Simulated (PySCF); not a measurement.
The numbers below are computed, except where a source is named.
# CH7GeO2Si

CH7GeO2Si is a small molecule (built as: C site whose three back bonds go to OSiH3, GeH3, OH), neutral, doublet. The structure, one conformer, was relaxed in the gas phase by PBE0-D3(BJ)/def2-SVP. No frequency run checks that it is a minimum.

SMILES: O[C]([GeH3])O[SiH3]

```xyz
12

C    -0.394   -0.686    0.566
O     0.726    0.007    0.921
Si    1.879    0.663   -0.113
Ge   -1.684   -0.037   -0.734
O    -0.909   -1.384    1.605
H     2.238   -0.327   -1.171
H     3.046    0.976    0.752
H     1.360    1.910   -0.747
H    -0.875    0.472   -1.943
H    -2.575    1.120   -0.220
H    -2.572   -1.218   -1.147
H    -0.196   -1.516    2.246
```
Atoms count from 1 in this order.

EPR values by unrestricted B3LYP, IGLO-III on C O Si, def2-TZVP-core on Ge, pcH-1 on H (-core: s and p functions uncontracted, three tight s functions added).

Problem. Predict g and the largest hyperfine couplings. Where does the spin sit?

Solution. g = 2.0010, 2.0028, 2.0035. The spin sits on C1 (81 %, bonded to 1 Ge + 2 O) by Mulliken populations.
| atom | isotope | isotropic (MHz) | dipolar, principal values (MHz) |
| --- | --- | --- | --- |
| C1 | 13C | 185.5 | -68.5, -67.3, 135.8 |
| H10 | 1H | 94.8 | -2.2, -2.1, 4.3 |
| O5 | 17O | -15.4 | -51.4, 24.6, 26.8 |
| O2 | 17O | -8.6 | -35.2, 17.4, 17.8 |
| Ge4 | 73Ge | -15.4 | -3.6, 0.5, 3.1 |
| H12 | 1H | -5.8 | -10.7, -7.8, 18.4 |

Problem. How do the isotropic couplings move with BHandHLYP?

Solution. C1 185.5 to 221.5 MHz, H10 94.8 to 90.9 MHz, O5 -15.4 to -24.1 MHz, O2 -8.6 to -13.7 MHz.

Hyperfine couplings lack scalar relativity, which matters from Cu on.

The 2 runs behind this took 5.5 min in all, one thread each of Arm Neoverse V1 on a shared host, launched as `OMP_NUM_THREADS=1 python cluster_run.py task.json out`.
